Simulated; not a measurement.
A set of 12 reactions (group exchange), with CCSD(T)/CBS values in kJ/mol:

| reaction | ΔE |
| --- | --- |
| `O[Si@H](F)N[Si@H](O)Cl` + CH₄ → `C[Si@H](O)N[Si@@H](O)F` + HCl | 112.3 |
| `B[O][AlH][NH2]` + BH₃ → `B[O][AlH][BH2]` + NH₃ | 121.6 |
| `C[SiH](O)CS` + CH₄ → `CCS` + `C[SiH2]O` | 53.9 |
| `COCCOC` + `[CH3][Al]([OH])[SiH3]` → `C[SiH2][Al]([CH3])[OH]` + `COCCO` | -86.0 |
| `[F][Sn]([F])([SH])[SH]` + CH₄ → `[CH3][Sn]([F])([F])[SH]` + H₂S | 62.0 |
| `CN[SiH](S)Cl` + CH₄ → `CN[SiH](C)S` + HCl | 115.7 |
| `C[SiH](N)O` + CH₃NH₂ → `C[SiH](N)CN` + H₂O | 114.4 |
| `B[SiH2]C=N` + `C[AsH]C` → `B[SiH2][AsH]C` + `CC=N` | -53.0 |
| `C[O][GeH]([F])[S]C` + `C=C1C=CC=C1` → `CC=C1C=CC=C1` + `C[O][GeH]([F])[SH]` | -24.6 |
| `[SiH3]C[AsH][SiH3]` + CH₄ → `C[AsH]C[SiH3]` + SiH₄ | 60.0 |
| `CCCC(C)CC` + `CC` → `CCCCC(C)CC` + CH₄ | -8.1 |
| `CB(F)BCl` + BH₃ → `BB(C)BCl` + H–F | 125.4 |

Calculated with an electronic-structure code (gas phase, PBE0-D4/def2-TZVP geometries, no zero-point term in ΔE). CCSD(T)/CBS is the MP2 limit (def2-TZVPP, def2-QZVPP) plus CCSD(T) − MP2 in def2-TZVPP, frozen cores. This one scheme is used for every species. Functionals use def2-TZVPP. B3LYP here is the variant with VWN-RPA as its local correlation; programs differ in this. def2 core potentials past Kr. For As, Ge, Sn outer-core shells are correlated without core-valence functions, which leaves a few kJ/mol of doubt a bond. Scalar relativity is left out up to krypton. Each species was taken in one conformer, which may not be the lowest.

(1) Give the mean, mean absolute and largest difference (level minus CCSD(T)/CBS, kJ/mol) for: r2SCAN-D4, PBE0-D4, B3LYP-D4, ωB97X-V, PBE, PBE0, B3LYP, SCS-MP2/def2-TZVPP, CCSD/def2-TZVPP, CCSD(T)/def2-TZVPP, HF/def2-QZVPP, SCS-MP2/def2-QZVPP, HF/CBS(def2), CCSD/CBS(def2). (Best estimate.)

The largest T1 diagnostic in the set is 0.014, for `[F][Sn]([F])([SH])[SH]` (customary mark 0.02).

CCSD(T)/CBS is a level of theory with its own doubt, and the functionals carry their triple-zeta basis error, so these figures describe this set and don't rank the functionals.

Results:

(1) The calculation gave: 
```json
{"level": "r2SCAN-D4", "mean": "1.2", "mean absolute": "4.0", "largest": "7.1"}
{"level": "PBE0-D4", "mean": "-1.9", "mean absolute": "4.8", "largest": "-10.6"}
{"level": "B3LYP-D4", "mean": "2.5", "mean absolute": "3.2", "largest": "8.4"}
{"level": "ωB97X-V", "mean": "0.8", "mean absolute": "2.4", "largest": "7.6"}
{"level": "PBE", "mean": "-2.2", "mean absolute": "5.5", "largest": "-15.5"}
{"level": "PBE0", "mean": "-1.5", "mean absolute": "4.3", "largest": "-10.7"}
{"level": "B3LYP", "mean": "3.0", "mean absolute": "5.1", "largest": "12.5"}
{"level": "SCS-MP2/def2-TZVPP", "mean": "2.1", "mean absolute": "5.0", "largest": "14.6"}
{"level": "CCSD/def2-TZVPP", "mean": "-0.2", "mean absolute": "4.2", "largest": "9.2"}
{"level": "CCSD(T)/def2-TZVPP", "mean": "-0.5", "mean absolute": "2.9", "largest": "5.9"}
{"level": "HF/def2-QZVPP", "mean": "7.7", "mean absolute": "12.5", "largest": "36.9"}
{"level": "SCS-MP2/def2-QZVPP", "mean": "2.4", "mean absolute": "4.2", "largest": "11.1"}
{"level": "HF/CBS(def2)", "mean": "7.8", "mean absolute": "12.5", "largest": "36.8"}
{"level": "CCSD/CBS(def2)", "mean": "0.3", "mean absolute": "1.3", "largest": "3.2"}
```

Wall times of runs on species here (2 to 26 atoms): PBE0-D4/def2-TZVPP single point (41 runs), 0.15 to 7 s each on 2 to 6 threads, plus one NVIDIA H100 GPU for 7 of the runs; B3LYP-D4/def2-TZVPP single point (41 runs), 0.25 to 10 s each on 2 to 6 threads, plus one NVIDIA H100 GPU for 7 of the runs; CCSD(T)/def2-QZVPP single point (10 runs), 0.75 s to 4.8 min each on 2 threads, plus one NVIDIA H100 GPU for one of the runs; MP2/def2-QZVPP single point (31 runs), 4.8 to 43 s each on 2 to 6 threads, plus one NVIDIA H100 GPU for 9 of the runs; PBE0-D4/def2-TZVP relaxation (41 runs), 0.6 s to 5.4 min each on 2 to 6 threads, plus one NVIDIA H100 GPU for 9 of the runs; PBE0-D4/def2-TZVP vibrational analysis (29 runs), 0.8 s to 4.7 min each on 2 to 4 threads, plus one NVIDIA H100 GPU for 2 of the runs. They ran on various AMD EPYC, Arm Neoverse and Intel Xeon processors (where recorded). Some hosts and some GPUs were shared, so the times are rough. The program was a development build.
